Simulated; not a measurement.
Q: Species: Es+. Configuration: [Rn] 5f11 7s1. All-electron calculation, Dirac Kohn-Sham, PBEsol, spin-unpolarised, spherical densities, point nucleus; open shells fill j = l - 1/2 first. Program: a radial shooting solver on a logarithmic mesh with Libxc functionals. Some entries of the table are withheld. Estimate them.

| orbital | occ. | eigenvalue (eV) | <r> (bohr) |
|---|---|---|---|
| 1s1/2 | 2 | -138935.0 | 0.01217 |
| 2s1/2 | 2 | -26701.35 | 0.05022 |
| 2p1/2 | 2 | -25793.10 | 0.04024 |
| 2p3/2 | 4 | -20238.23 | 0.05149 |
| 3s1/2 | 2 | -6896.923 | 0.1313 |
| 3p1/2 | 2 | -6486.732 | (1) |
| 3p3/2 | 4 | -5182.106 | (2) |
| 3d3/2 | 4 | -4557.171 | 0.1227 |
| 3d5/2 | 6 | -4304.965 | 0.1285 |
| 4s1/2 | 2 | -1833.144 | 0.2836 |
| 4p1/2 | 2 | -1645.002 | (3) |
| 4p3/2 | 4 | -1292.367 | (4) |
| 4d3/2 | 4 | -1000.833 | 0.3133 |
| 4d5/2 | 6 | -937.9974 | 0.3244 |
| 4f5/2 | 6 | (5) | 0.3076 |
| 4f7/2 | 8 | (6) | 0.3129 |
| 5s1/2 | 2 | -423.7744 | 0.5778 |
| 5p1/2 | 2 | -346.9167 | 0.5962 |
| 5p3/2 | 4 | -256.2623 | 0.6776 |
| 5d3/2 | 4 | -145.2555 | 0.7430 |
| 5d5/2 | 6 | -131.8528 | 0.7711 |
| 6s1/2 | 2 | -64.5628 | 1.279 |
| 6p1/2 | 2 | -41.9964 | 1.430 |
| 6p3/2 | 4 | -28.2094 | 1.713 |
| 5f5/2 | 6 | -11.9878 | 1.137 |
| 5f7/2 | 5 | -10.2091 | 1.185 |
| 7s1/2 | 1 | -9.4613 | 3.521 |

A: 
(1) 3p1/2 <r> (bohr): 0.1229
(2) 3p3/2 <r> (bohr): 0.1430
(3) 4p1/2 <r> (bohr): 0.2808
(4) 4p3/2 <r> (bohr): 0.3194
(5) 4f5/2 eigenvalue (eV): -553.7147
(6) 4f7/2 eigenvalue (eV): -536.3746

The run behind this took 0.22 s (wall time) on one thread of Arm Neoverse V2. The host was shared with other jobs.
